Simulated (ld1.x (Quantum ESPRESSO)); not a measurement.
**Eu (Z = 63): excitation energies, all-electron against RRKJ**

ld1.x (Quantum ESPRESSO) 7.5 input, shortened:

```
&input
   title='Eu', zed=63., rel=2, dft='PZ', iswitch=3,
   config='[Xe] 4f7 5d1 6s1 6p0', rel_dist='average'
 /
 &inputp
   pseudotype=2, tm=.false., lloc=0,
   nlcc=.true., new_core_ps=.true., rcore=1.10
 /
4
5P  2  1   6.00   0.00  2.60  2.60  0.0
5D  3  2   1.00   0.00  3.30  3.30  0.0
4F  4  3   7.00   0.00  1.25  1.25  0.0
5S  1  0   2.00   0.00  1.80  1.80  0.0
 &test
   configts(1)='4f7 5s2 5p6 5d1 6s1 6p0'
 /
```

Open shells are filled in proportion to 2j + 1 (rel_dist='average').

Occupied shells without a wave of their own: 6s. They enter only through the test configuration that unscreens the potential, and ld1.x also counts them in the model core charge.

Energies are relative to the spin-unpolarised reference configuration 4f7 5s2 5p6 5d1 6s1 6p0; without spin polarisation the order of configurations can differ from experiment. Not all tests gave a result: 1 of 7 tests not solved or not reliable. Left out of the table: 4f7 5s2 5p6 5d0 6s0 6p2 (solver errors, printed error -1.1 eV).

ld1.x takes every shell without a wave as core, so the model core holds the 6s electrons as well and exchange and correlation see them twice. This cancels in the reference configuration, but the file is broken for other ones, and its errors say nothing about a proper core correction.

```csv
valence configuration,charge,ΔE all-electron (eV),error AE − PS (meV)
4f7 5s2 5p6 5d0 6s2 6p0,0,-2.165,+194
4f7 5s2 5p6 5d0 6s1 6p0,+1,4.063,-56
4f7 5s2 5p6 5d0 6s0 6p0,+2,15.505,-763
4f6 5s2 5p6 5d0 6s2 6p0,+1,7.542,+1160
4f6 5s2 5p6 5d0 6s0 6p0,+3,40.153,-286
4f7 5s1 5p6 5d0 6s2 6p0,+1,48.175,+501
```

These tests converged, but a pseudo level misses the all-electron one widely, so the file describes the atom poorly there or has found another state: 4f6 5s2 5p6 5d0 6s2 6p0: 4f by 2.1 eV (a node warning on the way).

A Bessel basis up to 400 Ry misses an occupied level by 0.33 Ry, so cutoffs and ghosts were not judged.

Cost: the run behind this took 3.1 s on one thread (processor not recorded).
